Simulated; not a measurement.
**Nudged elastic band run: Cl4FH3O2W**

Input:

```yaml
crystal:
  periodic: [false, false, false]
  atoms:
    - { symbol: W, position_ang: [-0.085908, -0.573589, -0.055204] }
    - { symbol: O, position_ang: [-0.619057, -0.366, 1.68273] }
    - { symbol: H, position_ang: [-0.919879, 0.429188, 2.266964] }
    - { symbol: O, position_ang: [1.739396, -0.291914, 0.376154] }
    - { symbol: H, position_ang: [2.445685, -0.142309, -0.284383] }
    - { symbol: Cl, position_ang: [-0.423812, 1.899194, -0.114803] }
    - { symbol: Cl, position_ang: [-2.233191, -0.795514, -0.918065] }
    - { symbol: Cl, position_ang: [0.150201, -2.861265, -0.007595] }
    - { symbol: Cl, position_ang: [0.637955, -0.246466, -2.274187] }
    - { symbol: F, position_ang: [-1.270314, 1.825054, 2.616195] }
    - { symbol: H, position_ang: [-1.039076, 2.118223, 1.705895] }
basis:
  gaussian: { orbitals: def2-SVP }
hamiltonian:
  xc: pbe
neb:
  order_check: false
  images: 5
  f_tol: 0.03
  max_iterations: 60
  final_atoms:
    - { symbol: W, position_ang: [-0.41953707, 0.17419466, -0.66645587] }
    - { symbol: O, position_ang: [0.67992319, 0.08307498, 2.75241101] }
    - { symbol: H, position_ang: [0.29134762, -0.80240258, 2.54116107] }
    - { symbol: O, position_ang: [1.06919523, 0.49151335, 0.35180923] }
    - { symbol: H, position_ang: [1.08137258, 0.39455693, 1.4265394] }
    - { symbol: Cl, position_ang: [-0.39495399, 2.19016715, -1.78226206] }
    - { symbol: Cl, position_ang: [-2.520804, -0.40326844, -1.51052938] }
    - { symbol: Cl, position_ang: [-0.59730631, -1.87477718, 0.60892355] }
    - { symbol: Cl, position_ang: [0.69557099, -0.90289355, -2.36006904] }
    - { symbol: F, position_ang: [-1.38746275, 0.99687337, 0.77373931] }
    - { symbol: H, position_ang: [-0.11534548, 0.64756331, 2.85843378] }
  initial_path:
    images:
      - { positions_ang: [[-0.085908, -0.573589, -0.055204], [-0.619057, -0.366, 1.68273], [-0.919879, 0.429188, 2.266964], [1.739396, -0.291914, 0.376154], [2.445685, -0.142309, -0.284383], [-0.423812, 1.899194, -0.114803], [-2.233191, -0.795514, -0.918065], [0.150201, -2.861265, -0.007595], [0.637955, -0.246466, -2.274187], [-1.270314, 1.825054, 2.616195], [-1.039076, 2.118223, 1.705895]] }
      - { positions_ang: [[-0.04659943, -0.3864709, -0.03202565], [-0.44889514, -0.21380989, 1.88771942], [-0.95375073, 0.2114613, 2.37588621], [1.81487162, -0.16385611, 0.29366687], [2.4143435, -0.37488084, -0.13136652], [-0.3125471, 2.0567569, -0.1100433], [-2.27224417, -0.57733183, -0.65422922], [0.1514849, -2.70629404, 0.03799868], [0.48488536, -0.20415368, -2.30570684], [-1.38226584, 1.64304521, 1.92252947], [-1.06728297, 1.71013588, 1.70927187]] }
      - { positions_ang: [[-0.00729087, -0.19935281, -0.00884729], [-0.27873328, -0.06161978, 2.09270885], [-0.98762245, -0.00626539, 2.48480842], [1.89034723, -0.03579822, 0.21117975], [2.383002, -0.60745268, 0.02164995], [-0.20128219, 2.2143198, -0.1052836], [-2.31129733, -0.35914965, -0.39039344], [0.15276879, -2.55132308, 0.08359235], [0.33181573, -0.16184137, -2.33722667], [-1.49421767, 1.46103643, 1.22886394], [-1.09548994, 1.30204875, 1.71264874]] }
      - { positions_ang: [[0.0320177, -0.01223471, 0.01433106], [-0.10857143, 0.09057033, 2.29769827], [-1.02149418, -0.22399209, 2.59373064], [1.96582285, 0.09225967, 0.12869262], [2.35166049, -0.84002453, 0.17466643], [-0.09001729, 2.3718827, -0.10052391], [-2.3503505, -0.14096748, -0.12655766], [0.15405269, -2.39635211, 0.12918603], [0.17874609, -0.11952905, -2.36874651], [-1.60616951, 1.27902764, 0.53519841], [-1.12369691, 0.89396163, 1.71602562]] }
      - { positions_ang: [[-0.11850056, 0.04990841, -0.21259792], [0.15426011, 0.08807188, 2.44926919], [-0.58388024, -0.41679559, 2.57620745], [1.66694698, 0.22534423, 0.20306482], [1.92823119, -0.42849737, 0.59195742], [-0.19166286, 2.31131085, -0.66110329], [-2.40716833, -0.22840113, -0.58788157], [-0.09640031, -2.2224938, 0.28909854], [0.35102105, -0.38065055, -2.36585402], [-1.53326726, 1.18497622, 0.61471204], [-0.78757977, 0.81182885, 2.09682834]] }
      - { positions_ang: [[-0.26901881, 0.11205154, -0.4395269], [0.41709165, 0.08557343, 2.6008401], [-0.14626631, -0.60959908, 2.55868426], [1.3680711, 0.35842879, 0.27743703], [1.50480188, -0.01697022, 1.00924841], [-0.29330842, 2.250739, -1.22168268], [-2.46398617, -0.31583479, -1.04920547], [-0.34685331, -2.04863549, 0.44901105], [0.52329602, -0.64177205, -2.36296153], [-1.46036501, 1.09092479, 0.69422567], [-0.45146262, 0.72969608, 2.47763106]] }
      - { positions_ang: [[-0.41953707, 0.17419466, -0.66645587], [0.67992319, 0.08307498, 2.75241101], [0.29134762, -0.80240258, 2.54116107], [1.06919523, 0.49151335, 0.35180923], [1.08137258, 0.39455693, 1.4265394], [-0.39495399, 2.19016715, -1.78226206], [-2.520804, -0.40326844, -1.51052938], [-0.59730631, -1.87477718, 0.60892355], [0.69557099, -0.90289355, -2.36006904], [-1.38746275, 0.99687337, 0.77373931], [-0.11534548, 0.64756331, 2.85843378]] }
```

Run as:

```bash
$ dft run input.yaml --threads 4 --pin off --max-ram 5120MiB --backend cpu --events-out ev --progress --plain --runs-dir out
```

Output, in part (warnings, iteration lines, the closing report on the highest movable image, with atoms numbered from 0):

```
NEB end point (image 0): max|allowed force component| = 2.271e-2 eV/Å (the criterion of neb.relax_end_points is 1.000e-2)
NEB end point (image 6): max|allowed force component| = 2.260e-2 eV/Å (the criterion of neb.relax_end_points is 1.000e-2)
NEB iter   1: max|band force component| = 3.572e2 eV/Å  barrier→ = 55.6902 eV  barrier← = 56.1189 eV  Δτ_max = 0.2000 Å  (650 SCF iters)
NEB iter   2: max|band force component| = 1.477e2 eV/Å  barrier→ = 22.0202 eV  barrier← = 22.4489 eV  Δτ_max = 0.2000 Å  (227 SCF iters)
NEB iter   3: max|band force component| = 8.459e1 eV/Å  barrier→ = 11.2061 eV  barrier← = 11.6348 eV  Δτ_max = 0.1977 Å  (220 SCF iters)
NEB iter   4: max|band force component| = 3.842e1 eV/Å  barrier→ = 4.5733 eV  barrier← = 5.0020 eV  Δτ_max = 0.1984 Å  (201 SCF iters)
NEB iter   5: max|band force component| = 1.806e1 eV/Å  barrier→ = 2.0758 eV  barrier← = 2.5045 eV  Δτ_max = 0.1894 Å  (199 SCF iters)
NEB iter   6: max|band force component| = 8.640e0 eV/Å  barrier→ = 1.4666 eV  barrier← = 1.8953 eV  Δτ_max = 0.2000 Å  (198 SCF iters)
NEB iter   7: max|band force component| = 4.233e0 eV/Å  barrier→ = 1.2916 eV  barrier← = 1.7203 eV  Δτ_max = 0.2000 Å  (192 SCF iters)
NEB iter   8: max|band force component| = 1.609e0 eV/Å  barrier→ = 1.1894 eV  barrier← = 1.6181 eV  Δτ_max = 0.2000 Å  (203 SCF iters)
NEB iter   9: max|band force component| = 1.024e0 eV/Å  barrier→ = 1.0846 eV  barrier← = 1.5133 eV  Δτ_max = 0.2000 Å  (201 SCF iters)
NEB iter  10: max|band force component| = 1.027e0 eV/Å  barrier→ = 0.9765 eV  barrier← = 1.4052 eV  Δτ_max = 0.1917 Å  (197 SCF iters)
NEB iter  11: max|band force component| = 6.968e-1 eV/Å  barrier→ = 0.9662 eV  barrier← = 1.3949 eV  Δτ_max = 0.1998 Å  (196 SCF iters)
NEB iter  12: max|band force component| = 5.858e-1 eV/Å  barrier→ = 0.8436 eV  barrier← = 1.2723 eV  Δτ_max = 0.1958 Å  (191 SCF iters)
NEB iter  13: max|band force component| = 7.649e-1 eV/Å  barrier→ = 0.7626 eV  barrier← = 1.1913 eV  Δτ_max = 0.0994 Å  (194 SCF iters)
NEB iter  14: max|band force component| = 3.182e-1 eV/Å  barrier→ = 0.7304 eV  barrier← = 1.1591 eV  CI = image 2  Δτ_max = 0.2000 Å  (192 SCF iters)
NEB iter  15: max|band force component| = 1.564e0 eV/Å  barrier→ = 1.0011 eV  barrier← = 1.4298 eV  CI = image 2  Δτ_max = 0.1006 Å  (195 SCF iters)
NEB iter  16: max|band force component| = 1.652e0 eV/Å  barrier→ = 1.0822 eV  barrier← = 1.5109 eV  CI = image 2  Δτ_max = 0.2000 Å  (194 SCF iters)
NEB iter  17: max|band force component| = 1.274e0 eV/Å  barrier→ = 1.2303 eV  barrier← = 1.6590 eV  CI = image 2  Δτ_max = 0.2000 Å  (193 SCF iters)
NEB iter  18: max|band force component| = 8.202e-1 eV/Å  barrier→ = 1.2368 eV  barrier← = 1.6655 eV  CI = image 2  Δτ_max = 0.1956 Å  (194 SCF iters)
NEB iter  19: max|band force component| = 8.169e-1 eV/Å  barrier→ = 1.1433 eV  barrier← = 1.5720 eV  CI = image 2  Δτ_max = 0.2000 Å  (190 SCF iters)
NEB iter  20: max|band force component| = 4.416e-1 eV/Å  barrier→ = 1.1579 eV  barrier← = 1.5865 eV  CI = image 2  Δτ_max = 0.0910 Å  (191 SCF iters)
NEB iter  21: max|band force component| = 5.328e-1 eV/Å  barrier→ = 1.1367 eV  barrier← = 1.5654 eV  CI = image 2  Δτ_max = 0.2000 Å  (177 SCF iters)
NEB iter  22: max|band force component| = 4.343e-1 eV/Å  barrier→ = 1.1204 eV  barrier← = 1.5491 eV  CI = image 2  Δτ_max = 0.2000 Å  (195 SCF iters)
NEB iter  23: max|band force component| = 5.050e-1 eV/Å  barrier→ = 1.0891 eV  barrier← = 1.5177 eV  CI = image 2  Δτ_max = 0.1013 Å  (186 SCF iters)
NEB iter  24: max|band force component| = 2.168e-1 eV/Å  barrier→ = 1.0699 eV  barrier← = 1.4986 eV  CI = image 2  Δτ_max = 0.1996 Å  (190 SCF iters)
NEB iter  25: max|band force component| = 3.222e-1 eV/Å  barrier→ = 1.0328 eV  barrier← = 1.4615 eV  CI = image 2  Δτ_max = 0.0997 Å  (186 SCF iters)
NEB iter  26: max|band force component| = 2.827e-1 eV/Å  barrier→ = 1.0130 eV  barrier← = 1.4417 eV  CI = image 2  Δτ_max = 0.2000 Å  (179 SCF iters)
NEB iter  27: max|band force component| = 2.132e-1 eV/Å  barrier→ = 0.9845 eV  barrier← = 1.4132 eV  CI = image 2  Δτ_max = 0.2000 Å  (195 SCF iters)
NEB iter  28: max|band force component| = 1.765e-1 eV/Å  barrier→ = 0.9683 eV  barrier← = 1.3970 eV  CI = image 2  Δτ_max = 0.1728 Å  (186 SCF iters)
NEB iter  29: max|band force component| = 2.139e-1 eV/Å  barrier→ = 0.9631 eV  barrier← = 1.3918 eV  CI = image 2  Δτ_max = 0.0879 Å  (178 SCF iters)
NEB iter  30: max|band force component| = 1.981e-1 eV/Å  barrier→ = 0.9622 eV  barrier← = 1.3909 eV  CI = image 2  Δτ_max = 0.0865 Å  (184 SCF iters)
NEB iter  31: max|band force component| = 2.595e-1 eV/Å  barrier→ = 0.9627 eV  barrier← = 1.3914 eV  CI = image 2  Δτ_max = 0.0432 Å  (190 SCF iters)
NEB iter  32: max|band force component| = 1.253e-1 eV/Å  barrier→ = 0.9621 eV  barrier← = 1.3908 eV  CI = image 2  Δτ_max = 0.0863 Å  (177 SCF iters)
NEB iter  33: max|band force component| = 2.456e-1 eV/Å  barrier→ = 0.9709 eV  barrier← = 1.3996 eV  CI = image 2  Δτ_max = 0.0434 Å  (177 SCF iters)
NEB iter  34: max|band force component| = 1.075e-1 eV/Å  barrier→ = 0.9704 eV  barrier← = 1.3991 eV  CI = image 2  Δτ_max = 0.0729 Å  (174 SCF iters)
NEB iter  35: max|band force component| = 1.351e-1 eV/Å  barrier→ = 0.9667 eV  barrier← = 1.3953 eV  CI = image 2  Δτ_max = 0.0363 Å  (178 SCF iters)
NEB iter  36: max|band force component| = 9.533e-2 eV/Å  barrier→ = 0.9639 eV  barrier← = 1.3926 eV  CI = image 2  Δτ_max = 0.0365 Å  (173 SCF iters)
NEB iter  37: max|band force component| = 1.372e-1 eV/Å  barrier→ = 0.9618 eV  barrier← = 1.3905 eV  CI = image 2  Δτ_max = 0.0181 Å  (173 SCF iters)
NEB iter  38: max|band force component| = 5.769e-2 eV/Å  barrier→ = 0.9607 eV  barrier← = 1.3894 eV  CI = image 2  Δτ_max = 0.0363 Å  (173 SCF iters)
NEB iter  39: max|band force component| = 9.284e-2 eV/Å  barrier→ = 0.9597 eV  barrier← = 1.3884 eV  CI = image 2  Δτ_max = 0.0181 Å  (175 SCF iters)
NEB iter  40: max|band force component| = 9.696e-2 eV/Å  barrier→ = 0.9586 eV  barrier← = 1.3873 eV  CI = image 2  Δτ_max = 0.0181 Å  (172 SCF iters)
NEB iter  41: max|band force component| = 8.079e-2 eV/Å  barrier→ = 0.9585 eV  barrier← = 1.3872 eV  CI = image 2  Δτ_max = 0.0181 Å  (173 SCF iters)
NEB iter  42: max|band force component| = 1.203e-1 eV/Å  barrier→ = 0.9592 eV  barrier← = 1.3879 eV  CI = image 2  Δτ_max = 0.0090 Å  (172 SCF iters)
NEB iter  43: max|band force component| = 2.826e-2 eV/Å  barrier→ = 0.9591 eV  barrier← = 1.3878 eV  CI = image 2  Δτ_max = 0.0000 Å  (358 SCF iters)
Total energy: -58735.35729681 eV, -2158.4845684028 hartree
Atom 0 at    -0.161767     0.080539    -0.179082 Å, force     0.008172    -0.024297     0.000912 eV/Å
Atom 1 at    -0.350645    -0.415030     1.807637 Å, force    -0.008470    -0.010246    -0.005449 eV/Å
Atom 2 at    -0.700092    -1.319603     1.947427 Å, force    -0.002052     0.007589     0.004804 eV/Å
Atom 3 at     1.596815     0.402183     0.413068 Å, force    -0.006374    -0.006117     0.005592 eV/Å
Atom 4 at     1.849756     0.276681     1.351347 Å, force     0.007411    -0.000000    -0.006547 eV/Å
Atom 5 at    -0.214184     2.155001    -1.241514 Å, force    -0.001168     0.008281     0.005859 eV/Å
Atom 6 at    -2.483508     0.040221    -0.249334 Å, force    -0.000278    -0.004633    -0.007767 eV/Å
Atom 7 at    -0.177040    -2.350892    -0.062272 Å, force     0.006165     0.000994     0.002316 eV/Å
Atom 8 at     0.440642    -0.580012    -2.323477 Å, force    -0.005343     0.003783    -0.003677 eV/Å
Atom 9 at    -0.680251     1.779136     1.491106 Å, force    -0.010497    -0.003394     0.027101 eV/Å
Atom 10 at    -0.737726     0.926377     2.038795 Å, force     0.012434     0.028040    -0.023145 eV/Å
Dipole moment:     0.174838    -0.113828     0.635671 e Å
```

The forces met the threshold. A vibrational analysis at the climbing image gives one clearly imaginary mode, 105i cm⁻¹: a first-order saddle point. The orbitals stay closed-shell, which can raise the energy where a bond breaks towards radicals; this wasn't checked here.

Final band (atoms are numbered from 1 in the order of the input):

```json
{"image": "0", "path coordinate (Å)": "0.00", "energy (kcal/mol)": "0.0", "W1–O2 (Å)": "1.83", "F10–H11 (Å)": "0.98", "W1–F10 (Å)": "3.78"}
{"image": "1", "path coordinate (Å)": "2.53", "energy (kcal/mol)": "12.5", "W1–O2 (Å)": "1.97", "F10–H11 (Å)": "0.95", "W1–F10 (Å)": "4.13"}
{"image": "2", "path coordinate (Å)": "5.07", "energy (kcal/mol)": "22.1", "W1–O2 (Å)": "2.06", "F10–H11 (Å)": "1.02", "W1–F10 (Å)": "2.44"}
{"image": "3", "path coordinate (Å)": "6.12", "energy (kcal/mol)": "10.3", "W1–O2 (Å)": "2.35", "F10–H11 (Å)": "2.05", "W1–F10 (Å)": "1.94"}
{"image": "4", "path coordinate (Å)": "7.17", "energy (kcal/mol)": "8.7", "W1–O2 (Å)": "3.12", "F10–H11 (Å)": "2.14", "W1–F10 (Å)": "1.92"}
{"image": "5", "path coordinate (Å)": "8.21", "energy (kcal/mol)": "-4.1", "W1–O2 (Å)": "3.41", "F10–H11 (Å)": "2.02", "W1–F10 (Å)": "1.93"}
{"image": "6", "path coordinate (Å)": "9.26", "energy (kcal/mol)": "-9.9", "W1–O2 (Å)": "3.59", "F10–H11 (Å)": "2.47", "W1–F10 (Å)": "1.92"}
```

The run took 13 min on 4 threads of Arm Neoverse V2, on a shared host, peak memory 0.3 GiB.
